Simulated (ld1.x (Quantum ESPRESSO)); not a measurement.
## gallium (Ga): TM pseudisation with revPBE, scalar-relativistic reference atom.

ld1.x (Quantum ESPRESSO) 7.5 input, shortened:

```
&input
   title='Ga', zed=31., rel=1, dft='REVPBE', iswitch=3,
   config='[Ar] 3d10 4s2 4p1'
 /
 &inputp
   pseudotype=2, tm=.true., lloc=0,
   nlcc=.true., rcore=0.55
 /
3
4P  2  1   1.00   0.00  1.95  1.95  0.0
3D  3  2  10.00   0.00  0.60  0.60  0.0
4S  1  0   2.00   0.00  1.95  1.95  0.0
 &test
   configts(1)='3d10 4s2 4p1'
 /
```

All-electron outer shells of the reference configuration (revPBE, scalar-relativistic, ld1.x):

```csv
shell,level (eV),outermost node (bohr),outermost maximum (bohr)
3s,-148.19,0.27,0.56
3p,-98.86,0.24,0.56
3d,-19.11,–,0.53
4s,-8.88,0.81,1.90
4p,-2.53,0.87,2.53
```

(1) Does the generator finish with these settings?

Results:

(1) No. ld1.x (Quantum ESPRESSO) 7.5 stopped with "run_pseudo: Errors in PS-KS equation": the pseudo-atom solver did not find the valence states with the expected number of nodes, which is the usual sign of a ghost state.

Timing: the calculation behind this lasted 0.36 s of wall time on one thread (processor not recorded).
